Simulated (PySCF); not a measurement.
# A survey of 29Si NMR shifts

All values are calculated (PySCF): coordinates at the GFN2-xTB level, shielding tensors at PBE0/pcSseg-1 (GIAO). In vacuum, one conformer, equivalent nuclei averaged, non-relativistic Hamiltonian.

Shieldings were converted by a linear fit to measured shifts: 29Si (scatter 8.9 ppm rms, 25.8 ppm with the 6 outliers that the fit left out vs TMS, solution or neat liquid). Occasional misses reach two or three times the rms, and more in compound classes unlike the fitted ones.

Q: Give the 29Si shifts of `COCOCC[SiH3]`, `C#CC#C[Si](N)(N)O[SiH3]`, `COC(C[SiH3])OC`, `CCO[SiH2]OCC`.

A: 
```
                                                    compound                       environment  δ (ppm)
                                                COCOCC[SiH3]          silicon bonded to C, 3 H    -69.3
[CH:1]#[C:2][C:3]#[C:4][Si:5]([NH2:6])([NH2:7])[O:8][SiH3:9]     Si9: silicon bonded to O, 3 H    -46.1
[CH:1]#[C:2][C:3]#[C:4][Si:5]([NH2:6])([NH2:7])[O:8][SiH3:9]  Si5: silicon bonded to C, 2 N, O    -58.0
                                              COC(C[SiH3])OC          silicon bonded to C, 3 H    -73.2
                                                CCO[SiH2]OCC        silicon bonded to 2 O, 2 H    -39.8
```

Run times: 4 timed runs behind this (PBE0/pcSseg-1 NMR shielding; inputs of 17 to 19 atoms) took 26 to 47 s of wall time each, on one thread of Arm Neoverse V1 or Arm Neoverse V2 (where recorded). Some hosts were shared with other jobs, which can slow a run.
